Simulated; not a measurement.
The numbers below are computed, except where a source is named.
Species: Kr. Configuration: [Ar] 3d9.5 4s2 4p6 5p0.5 (fractional occupations, a model configuration).

Level of theory: Dirac Kohn-Sham, PBE, spin-unpolarised, spherical densities, point nucleus; open shells fill j = l - 1/2 first (a radial shooting solver on a logarithmic mesh with Libxc functionals).

Energy parts (eV):
total: -75889.970
kinetic: 77937.916
electron-nucleus: -183045.847
Hartree: 31832.877
exchange-correlation: -2614.917

Orbitals (lengths in bohr, moments of r in powers of bohr; <r^-3> diverges for s and p1/2; r(max) is where P^2 peaks):
\begin{tabular}{lrrrr}
orbital & occ. & eigenvalue (eV) & <r^-3> & r(max) \\ \hline
1s1/2 & 2 & -14165.63 & - & 0.02708 \\
2s1/2 & 2 & -1876.589 & - & 0.1543 \\
2p1/2 & 2 & -1697.006 & - & 0.1212 \\
2p3/2 & 4 & -1643.187 & 1427 & 0.1245 \\
3s1/2 & 2 & -274.6311 & - & 0.4662 \\
3p1/2 & 2 & -211.2051 & - & 0.4563 \\
3p3/2 & 4 & -203.1928 & 214.6 & 0.4650 \\
3d3/2 & 4 & -92.7983 & 28.21 & 0.4072 \\
3d5/2 & 5.5 & -91.4636 & 27.24 & 0.4099 \\
4s1/2 & 2 & -27.8899 & - & 1.315 \\
4p1/2 & 2 & -13.8306 & - & 1.482 \\
4p3/2 & 4 & -13.1064 & 19.40 & 1.512 \\
5p1/2 & 0.5 & -0.8323 & - & 8.105 \\
5p3/2 & 0 & -0.8175 & 0.4006 & 8.208 \\
\end{tabular}

The highest occupied level is 5p1/2 at -0.832 eV. The density falls to 0.001 e/bohr^3 at r = 3.88 bohr. Summed over all electrons, <r^2> = 83.65 bohr^2, which gives a Langevin (diamagnetic) susceptibility term of -66.2 x 10^-6 cm^3/mol.

Timing: the run behind this took 0.14 s of wall time on one thread (processor not recorded).
